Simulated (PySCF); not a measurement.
Spectra and structures to be paired. The calculation used PySCF 2.14.0, density-fitted response routines, TDDFT wB97X-D/def2-SVPD, vertical, gas phase, core orbitals frozen in the response. Geometries: PBE0-D3(BJ)/def2-SVP; one conformer of each isolated species.

A. `[Si@H]1(C[C@H](C#N)C1)O[SiH3]`
B. `N[C@@H]1C=C[C@H]2C[C@@H]12`
C. `F[C@@H]1CC=C[C@H](F)CC1`

Lowest singlet levels (six at most, fewer where fewer were computed) with oscillator strengths:

1. 176 nm (f 0.280); 167 nm (f 0.026); 160 nm (f 0.000); 151 nm (f 0.013); 147 nm (f 0.010); 145 nm (f 0.007)
2. 195 nm (f 0.037); 191 nm (f 0.125); 175 nm (f 0.025); 172 nm (f 0.028); 168 nm (f 0.055); 161 nm (f 0.023)
3. 167 nm (f 0.001); 166 nm (f 0.000); 165 nm (f 0.001); 161 nm (f 0.000); 160 nm (f 0.034); 154 nm (f 0.000)

Problem. Which spectrum belongs to which structure?

Solution. 1 = C, 2 = B, 3 = A.
- A: S1 at 7.43 eV, HOMO→LUMO (63%); Löwdin shares by element: HOMO carbon 37% or more, oxygen 16%, silicon 15% or more (atoms not listed hold the other 32%); LUMO silicon 49%, oxygen 12%, hydrogen 8% or more (atoms not listed hold the other 31%); HOMO -10.35 and LUMO 1.41 eV.
- B: S1 at 6.37 eV, HOMO-1→LUMO (69%), HOMO→LUMO (24%); Löwdin shares by element: HOMO carbon 73% or more (atoms not listed hold the other 27%); LUMO carbon 64% or more (atoms not listed hold the other 36%); HOMO -8.71 and LUMO 1.96 eV.
- C: S1 at 7.03 eV, HOMO→LUMO (95%); Löwdin shares by element: HOMO carbon 80% or more (atoms not listed hold the other 20%); LUMO carbon 73% or more (atoms not listed hold the other 27%); HOMO -9.49 and LUMO 1.59 eV.

Time and hardware: 3 timed runs behind this (TDDFT wB97X-D/def2-SVPD; inputs of 16 to 19 atoms) took 83 s to 2.1 min of wall time each, on one thread of Arm Neoverse N1 (where recorded). Some hosts were shared, so the times are rough.
